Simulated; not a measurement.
**Relaxing a trial structure of C3H6Au+**

The starting geometry of this gas-phase singlet was optimised with GFN2-xTB.

```
atom    x (Å)    y (Å)    z (Å)
   C   0.4497   0.1746  -0.7464
   C  -1.0244  -0.0125  -0.8363
   C  -0.5443  -0.2058   0.5594
  Au   1.6530  -0.0128   1.2020
   H   0.7898   1.1885  -0.9068
   H  -0.6109  -1.2214   0.9256
   H   1.0354  -0.5913  -1.2365
   H  -1.6168   0.8707  -1.0289
   H  -1.3719  -0.8934  -1.3571
   H  -0.8595   0.5579   1.2575
```

Task: Predict what becomes of its bonds when it is optimised with PBE0-D3(BJ)/def2-SVP.

Result: A bond breaks, giving a structure given below by its coordinates. Contacts that open: C1–C3 (1.68 → 2.24 Å).

The energy falls by 0.39 eV over 10 steps:

| step | E − E(last) (eV) |
| --- | --- |
| 1 | 0.387 |
| 2 | 0.337 |
| 3 | 0.289 |
| 4 | 0.249 |
| 5 | 0.121 |
| 6 | 0.029 |
| 7 | 0.003 |
| 8 | 0.001 |
| 9 | 0.000 |
| 10 | 0.000 |

Final geometry (Å):

```yaml
atoms:
  - { symbol: C, position_ang: [0.6213, 0.2387, -0.9575] }
  - { symbol: C, position_ang: [-0.8482, -0.0136, -0.7024] }
  - { symbol: C, position_ang: [-0.7029, -0.2682, 0.7815] }
  - { symbol: Au, position_ang: [1.3519, -0.0177, 0.9716] }
  - { symbol: H, position_ang: [0.9239, 1.2726, -1.1751] }
  - { symbol: H, position_ang: [-0.8348, -1.3022, 1.1300] }
  - { symbol: H, position_ang: [1.1757, -0.5326, -1.5104] }
  - { symbol: H, position_ang: [-1.4726, 0.8619, -0.9227] }
  - { symbol: H, position_ang: [-1.2284, -0.8877, -1.2467] }
  - { symbol: H, position_ang: [-1.0858, 0.5033, 1.4643] }
```

Frequencies at the end are all real (lowest 95 cm⁻¹). Atoms past krypton carry core potentials, without spin–orbit terms. Run with an electronic-structure code, 31 s on 2 threads of Intel(R) Xeon(R) Processor @ 2.70GHz, on a shared host.
